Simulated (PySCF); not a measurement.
Members of one family of related compounds. Level of theory: PySCF, TDDFT CAM-B3LYP/def2-SVPD, vertical, gas phase, core orbitals frozen in the response. Geometries: PBE0-D3(BJ)/def2-SVP; one conformer of each isolated species. Triplets are in the Tamm–Dancoff approximation.

Task: Rank by computed lowest singlet excitation energy, highest first.
A. `ClB(Cl)[SiH]1NCCN1`
B. `CN(C)[SiH]1NCCN1`
C. `NC[SiH]1NCCN1`
D. `O=C[SiH]1NCCN1`
E. `[SiH3]O[SiH]1NCCN1`

Result: E (6.19 eV), B (5.81 eV), C (5.51 eV), A (3.75 eV), D (3.02 eV).

```json
{"SMILES": "[SiH3]O[SiH]1NCCN1", "S1 (eV)": "6.19", "α (au)": "89.5", "first f ≥ 0.01 (nm)": "192", "HOMO (eV)": "-8.06", "gap (eV)": "9.19", "LUMO (eV)": "1.13", "S1 mainly": "H→L (73%)"}
{"SMILES": "CN(C)[SiH]1NCCN1", "S1 (eV)": "5.81", "α (au)": "95.4", "first f ≥ 0.01 (nm)": "197", "HOMO (eV)": "-7.38", "gap (eV)": "8.66", "LUMO (eV)": "1.29", "S1 mainly": "H→L (80%)"}
{"SMILES": "NC[SiH]1NCCN1", "S1 (eV)": "5.51", "α (au)": "84.2", "first f ≥ 0.01 (nm)": "205", "HOMO (eV)": "-7.56", "gap (eV)": "8.73", "LUMO (eV)": "1.17", "S1 mainly": "H→L (62%)"}
{"SMILES": "ClB(Cl)[SiH]1NCCN1", "S1 (eV)": "3.75", "α (au)": "103.7", "first f ≥ 0.01 (nm)": "288", "HOMO (eV)": "-8.04", "gap (eV)": "7.03", "LUMO (eV)": "-1.01", "S1 mainly": "H→L (92%)"}
{"SMILES": "O=C[SiH]1NCCN1", "S1 (eV)": "3.02", "α (au)": "77.2", "first f ≥ 0.01 (nm)": "246", "HOMO (eV)": "-7.88", "gap (eV)": "7.53", "LUMO (eV)": "-0.36", "S1 mainly": "H→L (83%)"}
```

H and L stand for HOMO and LUMO.

- `[SiH3]O[SiH]1NCCN1`: Löwdin shares by element: HOMO nitrogen 62%, carbon 14% (atoms not listed hold the other 24%); LUMO silicon 40%, hydrogen 7% or more, carbon 6% or more (atoms not listed hold the other 46%).
- `CN(C)[SiH]1NCCN1`: Löwdin shares by element: HOMO nitrogen 63%, carbon 6% or more (atoms not listed hold the other 30%); LUMO carbon 25% or more, silicon 18% (atoms not listed hold the other 57%).
- `NC[SiH]1NCCN1`: Löwdin shares by element: HOMO nitrogen 43% or more, carbon 18% or more, silicon 11% (atoms not listed hold the other 29%); LUMO hydrogen 25% or more, silicon 19%, nitrogen 8% or more (atoms not listed hold the other 48%).
- `ClB(Cl)[SiH]1NCCN1`: Löwdin shares by element: HOMO nitrogen 44%, silicon 14%, boron 10% (atoms not listed hold the other 32%); LUMO boron 46%, chlorine 32%, silicon 12%.
- `O=C[SiH]1NCCN1`: Löwdin shares by element: HOMO oxygen 32%, carbon 18% or more, nitrogen 17% or more, silicon 11% (atoms not listed hold the other 23%); LUMO carbon 36% or more, oxygen 32%, silicon 13%, hydrogen 6% or more.


Time and hardware: 5 timed runs behind this (TDDFT CAM-B3LYP/def2-SVPD; inputs of 15 to 21 atoms) took 4.5 to 20 min of wall time each (median 5.4 min), on one thread of various Arm Neoverse and Intel Xeon processors. The hosts were shared with other jobs.
